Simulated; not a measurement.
The aim was a calculation of F$_{6}$Si$_{2}$, triplet, at the geometry of the source list (a higher spin typed on purpose: for a closed-shell molecule this is an excited state) with B3LYP/6-31G.

Here is a job for the program.
Input:
```yaml
crystal:
  periodic: [true, true, true]
  atoms:
    - {symbol: F, position_ang: [1.90460000, -0.27700000, -1.23620000]}
    - {symbol: Si, position_ang: [1.11560000, -0.06470000, 0.11950000]}
    - {symbol: F, position_ang: [1.77810000, 1.22330000, 0.75800000]}
    - {symbol: F, position_ang: [1.60380000, -1.25280000, 1.04440000]}
    - {symbol: Si, position_ang: [-1.11560000, 0.06470000, -0.11950000]}
    - {symbol: F, position_ang: [-1.60380000, 1.25280000, -1.04440000]}
    - {symbol: F, position_ang: [-1.77810000, -1.22330000, -0.75800000]}
    - {symbol: F, position_ang: [-1.90460000, 0.27700000, 1.23620000]}
basis:
  gaussian:
    orbitals: 6-31G
hamiltonian:
  xc: b3lyp
magnetization: {spin_polarized: true, initial_magnetization: 2}
```

Output, abridged:

```
Error: YAML parse error: error: line 2 column 3: crystal: missing field `lattice` (a structure is typed as `lattice` and `atoms`, a molecule's as `atoms` in Å alone, or read from a run's directory, `checkpoint`)
 --> <input>:2:3
  |
1 | crystal:
2 |   periodic: [true, true, true]
  |   ^ crystal: missing field `lattice` (a structure is typed as `lattice` and `atoms`, a molecule's as `atoms` in Å alone, or read from a run's directory, `checkpoint`)
3 |   atoms:
4 |     - {symbol: F, position_ang: [1.90460000, -0.27700000, -1.236200…
  |
```

### Question
Find the mistake and give the fix.

### Answer
periodic was left true beside a Gaussian basis. The program stops before any SCF cycle: `Error: YAML parse error: error: line 2 column 3: crystal: missing field 'lattice' (a structure is typed as 'lattice' and 'atoms', a molecule's as 'atoms' in Å alone, or read from a run's directory, 'checkpoint')`. Mend: periodic: [false, false, false].
```diff
 crystal:
-  periodic: [true, true, true]
+  periodic: [false, false, false]
   atoms:
```
The mended run converges to -1177.80844 Eh.
